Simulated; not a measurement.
Z-matrix (Å, degrees):
```
Ge
C 1 1.924
C 1 1.946 2 118.7
C 1 1.940 2 118.6 3 53.2
H 1 1.525 2 117.6 3 -152.2
C 2 1.328 1 123.6 3 -63.2
H 2 1.087 1 117.3 3 115.3
H 3 1.085 1 116.8 2 -5.8
H 3 1.085 1 118.7 2 -147.3
H 4 1.084 1 117.8 2 147.1
H 4 1.085 1 118.3 2 5.6
H 6 1.086 2 122.1 1 -2.4
H 6 1.086 2 121.6 1 177.6
```

The species carries charge 0 and has multiplicity 1.

List the PBE0/def2-TZVPP orbital energies in eV (the Gaussian-basis code of the program). (Estimate.)

Computed: Occupied: -10859.51, -1357.78, -1207.60, -1207.58, -1207.58, -278.50, -278.39, -278.14, -278.10, -170.52, -120.32, -120.31, -120.29, -33.20, -33.17, -33.14, -33.11, -33.07, -21.76, -21.28, -16.51, -16.37, -14.25, -13.09, -12.57, -11.93, -10.96, -10.11, -9.06, -8.49, -8.17, -6.18. Lowest empty: -0.50, 1.13, 1.30, 1.61, 1.81, 2.33, 2.57, 2.93.
